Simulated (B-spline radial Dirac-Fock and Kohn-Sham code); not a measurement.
How the binding energies of Bk¹⁶⁺ add up

System: the Bk¹⁶⁺ ion, [Xe] 4f14 5d10 5f1 6s2; nuclear rms radius 5.8153 fm (A = 247).

Input of the calculation (task.json; shells as n, l, electrons):

```json
{"items": [{
  "Z": 97,
  "q": 16,
  "cfg": [[1, 0, 2], [2, 0, 2], [2, 1, 6], [3, 0, 2], [3, 1, 6], [3, 2, 10], [4, 0, 2], [4, 1, 6], [4, 2, 10], [4, 3, 14], [5, 0, 2], [5, 1, 6], [5, 2, 10], [5, 3, 1], [6, 0, 2]],
  "A": 247,
  "rrms": 5.8153,
  "do": ["binding"]
}]}
```

Run with: `python xray_run.py task.json out`

These are calculated numbers from a B-spline atomic structure program; the model is Dirac-Fock (average of configuration) total-energy differences with a finite nucleus, the Breit interaction including its frequency dependence, and self-energy and vacuum-polarisation corrections. Correlation energy is missing from these numbers. Energies are counted from the vacuum level.

All terms are in eV, carry their sign (relaxation lowers the binding energy) and add up to the binding energy; ⟨r⟩ is the mean radius of the orbital in the initial state.

```tsv
subshell	−ε (Koopmans)	relaxation	Gaunt	retardation	QED	binding energy	⟨r⟩ (bohr)
1s	132869.6	-102.06	-640.71	62.32	-309.86	131879.3	0.013
2s	25781.9	-57.97	-80.30	6.39	-53.09	25596.9	0.052
2p1/2	24892.7	-64.25	-134.72	12.28	-5.57	24700.5	0.042
2p3/2	19891.6	-57.01	-82.89	20.36	-7.24	19764.8	0.053
3s	6942.9	-29.93	-16.35	1.34	-12.45	6885.5	0.136
3p1/2	6537.3	-31.68	-27.19	1.99	-1.68	6478.8	0.127
3p3/2	5357.8	-27.77	-16.24	4.20	-1.97	5316.1	0.147
3d3/2	4728.0	-31.64	-12.12	1.21	0.85	4686.3	0.126
3d5/2	4498.0	-30.39	-8.57	1.32	0.29	4460.7	0.132
4s	2100.0	-11.08	-3.95	0.34	-3.37	2081.9	0.293
4p1/2	1912.7	-11.31	-6.62	0.47	-0.36	1894.9	0.291
4p3/2	1592.4	-9.41	-3.58	1.05	-0.46	1580.0	0.327
4d3/2	1296.8	-9.80	-2.16	0.19	0.27	1285.3	0.322
4d5/2	1238.6	-9.26	-1.29	0.22	0.13	1228.4	0.332
4f5/2	848.4	-10.29	-0.09	-0.09	0.26	838.2	0.317
4f7/2	832.8	-10.00	0.31	-0.08	0.20	823.2	0.322
5s	723.9	-2.45	-1.00	0.08	-0.88	719.6	0.598
5p1/2	644.2	-2.36	-1.61	0.11	-0.06	640.3	0.617
5p3/2	560.9	-1.79	-0.83	0.27	-0.09	558.4	0.685
5d3/2	438.6	-1.58	-0.38	0.03	0.09	436.8	0.735
5d5/2	425.3	-1.43	-0.20	0.05	0.05	423.7	0.757
5f	291.8	-0.86	0.10	-0.02	0.06	291.1	0.890
6s	317.8	-0.35	-0.31	0.03	-0.28	316.9	1.133
```

For the deepest level, K (1s), the Breit terms make up -0.439 % of the binding energy, QED -0.235 % and orbital relaxation -0.077 %.

Going to the tabulated ground configuration of the next ion removes an electron from O6,7 (5f), computed at 291.1 eV. NIST lists 303 ± 15 eV as the ionisation energy of this species (theoretical), +11.93 eV from the computed value, within the stated uncertainty.
